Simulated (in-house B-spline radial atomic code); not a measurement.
Ionisation energies with and without relativity, with size and susceptibility from the Dirac run. Dirac energy differences include first-order Breit, QED and recoil terms. NIST's values go from ground level to ground level; the uncertainty of those that are theory runs from under 0.1 % in few-electron ions to several per cent in heavy many-electron ones. Computed with a B-spline radial code for spherical atoms: non-relativistic Hartree-Fock and Dirac-Hartree-Fock, averages of the configuration (point nuclei without relativity, finite nuclei with it).

For ions that NIST doesn't list, the configuration is carried over from the isoelectronic series.

```csv
ion,configuration,configuration after,ionisation non-relativistic (eV),ionisation Dirac Breit and QED (eV),tabulated value (eV),radius at density 0.001 (bohr),diamagnetic susceptibility (10⁻⁶ cm³/mol)
Co5+,[Ar] 3d4,[Ar] 3d3,100.34,99.88,102,2.282,-7.4074
Rh5+,[Kr] 4d4,[Kr] 4d3,78.72,77.93,80,2.793,-15.811
Ir5+,[Xe] 4f14 5d4,[Xe] 4f14 5d3,72.89,71.26,72,2.978,-23.436
Mt5+,[Rn] 5f14 6d4,[Rn] 5f14 6d3,66.81,64.04,-,3.236,-34.956
```

Time and hardware: 16 timed runs behind this took 0.04 to 1.9 s of wall time each (median 0.55 s), on one thread (processor not recorded).
